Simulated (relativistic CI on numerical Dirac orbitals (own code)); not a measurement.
## Inner-shell lines of Hs⁷⁸⁺

These numbers are calculated, not measured: Dirac-Coulomb-Breit CI, separate exchange-only KLI orbitals for each configuration, model QED, valence Slater integrals scaled by 0.85 (own radial code, finite nucleus).

Configuration list (outside the closed core 2s2 2p6 3s2 3p6 3d10): 1s²4s², 1s4s²4p, 1s4s²5p, 1s²4s4p, 1s4s4p², 1s4s4p5p. Levels of other configurations are missing.

The table holds the strongest lines. The upper levels have an inner-shell vacancy. Auger decay, open to those above the ionisation limit, is not computed, and radiative decays to configurations outside the model are missing too. Absolute energies can be off by a few tenths of a per cent, and at this charge the scaling can make term splittings too narrow, so close lines can change order. LS names give the leading component, which can be well under half, for lower levels too. Brackets number the levels in order of energy.

```
  E (eV)              Upper             Lower   A (s⁻¹)  gA (s⁻¹)
171697.9    1s4s4p² ⁵P1 [8]  1s²4s4p ³P°1 [3]  2.87e+15  8.60e+15
171708.8   1s4s²4p ³P°1 [6]    1s²4s² ¹S0 [1]  2.98e+15  8.94e+15
171714.8   1s4s4p² ⁵P2 [12]  1s²4s4p ³P°2 [4]  1.95e+15  9.73e+15
171716.4   1s4s4p² ³D2 [15]  1s²4s4p ¹P°1 [5]  1.53e+15  7.64e+15
171722.2   1s4s4p² ³D3 [13]  1s²4s4p ³P°2 [4]  2.90e+15  2.03e+16
171724.0   1s4s4p² ¹P1 [17]  1s²4s4p ¹P°1 [5]  2.88e+15  8.64e+15
171725.8   1s4s4p² ³P1 [14]  1s²4s4p ³P°2 [4]  2.67e+15  8.00e+15
171739.7   1s4s4p² ¹D2 [18]  1s²4s4p ¹P°1 [5]  1.45e+15  7.23e+15
172498.5   1s4s4p² ³P1 [14]  1s²4s4p ³P°1 [3]  2.00e+15  6.00e+15
172511.5   1s4s4p² ³P1 [14]  1s²4s4p ³P°0 [2]  5.29e+15  1.59e+16
172514.1   1s4s4p² ³D2 [15]  1s²4s4p ³P°1 [3]  5.10e+15  2.55e+16
172520.2   1s4s4p² ³P0 [16]  1s²4s4p ³P°1 [3]  7.13e+15  7.13e+15
172521.7   1s4s4p² ¹P1 [17]  1s²4s4p ³P°1 [3]  4.06e+15  1.22e+16
172528.6   1s4s4p² ⁵P3 [20]  1s²4s4p ³P°2 [4]  1.90e+15  1.33e+16
172529.2  1s4s²4p ¹P°1 [11]    1s²4s² ¹S0 [1]  7.28e+15  2.18e+16
172537.4   1s4s4p² ¹D2 [18]  1s²4s4p ³P°1 [3]  1.77e+15  8.86e+15
172542.5   1s4s4p² ¹P1 [23]  1s²4s4p ¹P°1 [5]  9.18e+15  2.76e+16
172546.7   1s4s4p² ³P2 [21]  1s²4s4p ³P°2 [4]  9.82e+15  4.91e+16
172551.8   1s4s4p² ³P2 [24]  1s²4s4p ¹P°1 [5]  2.17e+15  1.09e+16
172558.4   1s4s4p² ³S1 [22]  1s²4s4p ³P°2 [4]  4.53e+15  1.36e+16
174540.3  1s4s4p5p ³D2 [29]  1s²4s4p ³P°1 [3]  1.33e+15  6.64e+15
174578.7  1s4s4p5p ³D3 [44]  1s²4s4p ³P°2 [4]  1.33e+15  9.34e+15
174931.1  1s4s4p5p ³D2 [39]  1s²4s4p ³P°1 [3]  1.72e+15  8.61e+15
174932.8  1s4s4p5p ³D1 [40]  1s²4s4p ³P°1 [3]  2.60e+15  7.81e+15
174941.2  1s4s4p5p ³P1 [38]  1s²4s4p ³P°0 [2]  3.02e+15  9.06e+15
174959.0  1s4s²5p ¹P°1 [35]    1s²4s² ¹S0 [1]  3.53e+15  1.06e+16
174961.7  1s4s4p5p ³P2 [53]  1s²4s4p ³P°2 [4]  1.77e+15  8.84e+15
174962.8  1s4s4p5p ³D2 [42]  1s²4s4p ³P°1 [3]  1.77e+15  8.83e+15
174963.9  1s4s4p5p ⁵P3 [54]  1s²4s4p ³P°2 [4]  1.64e+15  1.15e+16
174967.5  1s4s4p5p ³D2 [60]  1s²4s4p ¹P°1 [5]  1.78e+15  8.91e+15
174968.0  1s4s4p5p ³P1 [55]  1s²4s4p ³P°2 [4]  3.29e+15  9.88e+15
174974.7  1s4s4p5p ³D3 [56]  1s²4s4p ³P°2 [4]  1.36e+15  9.54e+15
174978.3  1s4s4p5p ¹P1 [63]  1s²4s4p ¹P°1 [5]  2.58e+15  7.73e+15
174978.9  1s4s4p5p ³P2 [58]  1s²4s4p ³P°2 [4]  1.51e+15  7.54e+15
174982.5  1s4s4p5p ³P2 [64]  1s²4s4p ¹P°1 [5]  1.24e+15  6.21e+15
```

Cost: the calculation behind this needed 0.52 s on one thread (processor not recorded).
